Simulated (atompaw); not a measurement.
# Pseudopotential generation for Ar (Z = 18): PAW (atompaw), PBE, non-relativistic.

Input for atompaw 4.2.0.5:

```
Ar 18
GGA-PBE loggrid 1500 logderivrange -24 5 291
3 3 0 0 0 0
0 0 0
c
v
v
v
v
1
0.75 0.75 0.65 0.70
n
n
modrrkj vanderbiltortho sinc
2 0 troulliermartins
0.65
0.75
0.45
0.75
PWSCFOUT
UPFDX 0.0125d0 UPFXMIN -7.d0 UPFZMESH 18.d0
END
```

Command:

```bash
atompaw < Ar.input > Ar.log
```

Resulting log (summary file):

```
Completed calculations for Ar (AE)

 Exchange-correlation type: GGA, Perdew-Burke-Ernzerhof

 Radial integration grid is logarithmic
 r0 =   4.4816477E-04 h =   8.0669659E-03   n =      1500 rmax =   8.0000000E+01

 Non-relativistic calculation

 AEatom converged in  33 iterations
   nz     =  18.00
   delta  =       7.468618872164E-18

 All Electron Orbital energies:
  n  l      occupancy      energy
  1  0      2.0000000E+00 -2.2832928E+02
  2  0      2.0000000E+00 -2.1661950E+01
  3  0      2.0000000E+00 -1.7684442E+00
  2  1      6.0000000E+00 -1.6887463E+01
  3  1      6.0000000E+00 -7.5602276E-01

 Total energy
   Total                    :    -1054.69225761218354

 ---
 Completed calculations for Ar (SC)

 Exchange-correlation type: GGA, Perdew-Burke-Ernzerhof

 Radial integration grid is logarithmic
 r0 =   4.4816477E-04 h =   8.0669659E-03   n =      1500 rmax =   8.0000000E+01

 Non-relativistic calculation

 SCatom converged in   1 iterations
   nz     =  18.00
   delta  =       5.891449011034E-18

 Valence Electron Orbital energies:
  n  l      occupancy      energy
   2  0      2.0000000E+00 -2.1661950E+01
   3  0      2.0000000E+00 -1.7684442E+00
   2  1      6.0000000E+00 -1.6887463E+01
   3  1      6.0000000E+00 -7.5602276E-01

 Total energy
   Total                    :    -1054.69225761559369
   Valence                  :     -450.86788299308029

 PAW parameters:
       lmax =            1
         rc =   0.75482632295312801
        irc =          922
   rc_shape =   0.75482632295312801
    rc_vloc =   0.65274693384869742
    rc_core =   0.70193463220932295
   Vloc: Norm-conserving Troullier-Martins with l= 2;e=   0.0000E+00
   Projector type: modified RKKJ projectors + Vanderbilt ortho.
   Sinc^2 compensation charge shape zeroed at rc

 Number of basis functions     4
 No.   n  nodes  l      Energy         Cp coeff         Occ
  1    2    1    0   -0.2166195E+02 -0.3186357E+00  0.2000000E+01
  2    3    2    0   -0.1768444E+01 -0.4190569E+01  0.2000000E+01
  3    2    0    1   -0.1688746E+02  0.1322010E-01  0.6000000E+01
  4    3    1    1   -0.7560228E+00 -0.5179223E+01  0.6000000E+01

 Eigenvalues of overlap operator (in the basis of projectors):
    1        7.90561643E-01
    2        9.86614619E-01
    3        1.17875605E+02
    4        7.07129253E+03

 Orbital leakage outside PAW augmentation regions
   orb  is_core?  %out_of_sphere
   1 0    T           0.00
   2 0    F           4.57
   3 0    F          92.45
   2 1    F           4.13
   3 1    F          94.25

 Summary of PAW energies
   Total valence energy     :   -450.86788331909793
   Smooth energy            :    192.23847338121050
   One center               :   -643.10635670030842
   Smooth kinetic           :    218.41379766499145
   Vloc energy              :    -95.07281594271848
   Smooth exch-corr         :    -29.99485666427875
   One-center xc            :    -31.37684132181806
```

The run took about 0.48 s on one core of a shared server CPU.
